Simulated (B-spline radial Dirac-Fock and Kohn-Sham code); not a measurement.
# Auger decay of the 2p3/2 hole in Pa⁵⁺

System: the Pa⁵⁺ ion, configuration [Xe] 4f14 5d10 6s2 6p6.

Input of the calculation (task.json; shells as n, l, electrons):

```json
{"items": [{
  "Z": 91,
  "q": 5,
  "cfg": [[1, 0, 2], [2, 0, 2], [2, 1, 6], [3, 0, 2], [3, 1, 6], [3, 2, 10], [4, 0, 2], [4, 1, 6], [4, 2, 10], [4, 3, 14], [5, 0, 2], [5, 1, 6], [5, 2, 10], [6, 0, 2], [6, 1, 6]],
  "A": 231,
  "rrms": 5.6995,
  "do": ["binding", "quiet", "decay"],
  "holes": ["K", "L1", "L2", "L3", "M1", "M2", "M3", "M4", "M5", "N1", "N2", "N3", "N4", "N5", "N6", "N7"]
}]}
```

Launch: `python xray_run.py task.json out`

Method: independent-particle radiative and Coulomb Auger rates from relativistic LDA hole-state orbitals, with Dirac-Fock energies. Computed with a radial atomic solver. Kinetic energies are configuration averages from the vacuum level; the two-hole energies are estimated from single-hole states.

```
transition  kinetic energy (eV)  width (meV)  share (%)
   L3-M1M3               7032.5          138        3.0
   L3-M2M3               7381.0          237        5.2
   L3-M3M3               8214.9          268        5.9
   L3-M3M4               8778.8          304        6.7
   L3-M3M5               8952.6          391        8.6
   L3-M4M5               9505.6          829       18.3
   L3-M5M5               9676.5          519       11.4
   L3-M4N5              12292.3          131        2.9
   L3-M5N4              12418.3          160        3.5
   L3-M5N5              12460.8          189        4.2
```

The listed channels hold 70 % of the non-radiative rate. Summed by principal shells, of 4.54 eV in all: LMM 63.7 %, LMN 27.1 %, LMO 4.9 %, LNN 2.7 %, LNO 1.0 %, LMP 0.4 %.
